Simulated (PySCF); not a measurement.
Isomers of C7H10O4, one GFN2-xTB conformer each. Single-point energies are computed at PBE0/pcSseg-1 (PySCF, gas phase, no added dispersion term), electronic only.

```tsv
SMILES	GFN2-xTB relative energy (kcal/mol)
C=CCOC(=O)C(=O)OCC	23.2
CC(C)[C@H]1COC(=O)C(=O)O1	0.0
```

Conformers: `[CH2:1]=[CH:2][CH2:3][O:4][C:5](=[O:6])[C:7](=[O:8])[O:9][CH2:10][CH3:11]` with C1–C2–C3–O4 -126°, C2–C3–O4–C5 85°, C3–O4–C5–O6 1°, O4–C5–C7–O8 -14°, C5–C7–O9–C10 179°; `[CH3:1][CH:2]([CH3:3])[C@H:4]1[CH2:5][O:6][C:7](=[O:8])[C:9](=[O:10])[O:11]1` with C1–C2–C4–C5 -55°, C2–C4–C5–O6 -176°, C4–C5–O6–C7 -43°, C5–O6–C7–O8 177°, O6–C7–C9–O10 -150°.

**Question.** What does PBE0/pcSseg-1 give for the same structures?

**Answer.** 
```tsv
SMILES	PBE0/pcSseg-1 E (Eh)	PBE0/pcSseg-1 (kcal/mol)	GFN2-xTB (kcal/mol)	point group
CC(C)[C@H]1COC(=O)C(=O)O1	-572.96789	0.0	0.0	C1
C=CCOC(=O)C(=O)OCC	-572.94407	15.0	23.2	C1
```

Both levels put the same isomer lowest. As drawn, the higher has a C=C bond outside aromatic rings, which the lower lacks.

**Question.** Which frontier levels, dipoles and rotational constants go with these structures?

**Answer.** 
```csv
SMILES,"HOMO (eV, PBE0/pcSseg-1)",LUMO (eV),dipole (D),"A, B, C (MHz)"
CC(C)[C@H]1COC(=O)C(=O)O1,-8.15,-1.87,6.79,"2200, 747.0, 624.6"
C=CCOC(=O)C(=O)OCC,-7.72,-1.45,0.79,"2640, 488.5, 441.4"
```

Of two timed runs behind this (PBE0/pcSseg-1 NMR shielding; inputs of 21 atoms), the shorter needed 57 s of wall time and the longer 2.3 min, on one thread of Arm Neoverse V1 (where recorded). Some hosts were shared, so the times are rough.
